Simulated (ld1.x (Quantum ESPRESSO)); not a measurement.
# curium: TM pseudisation with PBEsol, scalar-relativistic reference atom.

```
Element                 : curium (Cm)
Generator               : ld1.x (Quantum ESPRESSO) 7.5
Type                    : norm-conserving Troullier–Martins (Kleinman–Bylander form)
Functional              : PBEsol
Relativity              : scalar-relativistic
Frozen core             : [Xe] 4f14 5d10 6s2
Valence charge          : 16
Reference configuration : 5f7 6p6 6d1 7s1.5 7p0.5
Partial waves           : 6p (bound): rc 2.45 bohr; 6d (bound): rc 3.75 bohr; 5f (bound): rc 1.65 bohr; 7s (bound): rc 3.25 bohr
Local potential         : the s channel
Core correction         : Bessel-smoothed model core, default radius (core density twice the valence density)
```

Occupied shells without a wave of their own: 7p. They enter only through the test configuration that unscreens the potential, and ld1.x also counts them in the model core charge.

Estimate the cutoffs (Ry, on a coarse ladder) from which the occupation-weighted sum of valence levels, in a spherical-Bessel basis at the reference potential, stays within 10 and 1 mRy of its value at 400 Ry.

110 Ry and 160 Ry.

What does a ghost test show?

No extra level below or beside the all-electron valence levels (p, d, f, s tested).

Which valence shell sets the plane-wave cutoff?

5f: its level needs 110 Ry to come within 1 mRy, against 25 Ry for 6p.

Tests: 5f7 6p6 6d1 7s2 7p0; 5f7 6p6 6d1 7s1 7p0; 5f7 6p6 6d1 7s0 7p0; 5f7 6p6 6d0 7s2 7p1; 5f7 6p6 6d1 7s0 7p2; 5f7 6p6 6d1.5 7s1.5 7p0; 5f6 6p6 6d2 7s2 7p0. Which has the largest error in its energy relative to the reference configuration, and how large is it?

5f7 6p6 6d1 7s0 7p2, with -519 meV (all-electron minus pseudo) on +5.64 eV.

ld1.x takes every shell without a wave as core, so the model core holds the 7p electrons as well and exchange and correlation see them twice. This cancels in the reference configuration, but the file is broken for other ones, and its errors say nothing about a proper core correction.

Run time: the run behind this took 2.8 s (wall time) on one thread (processor not recorded).
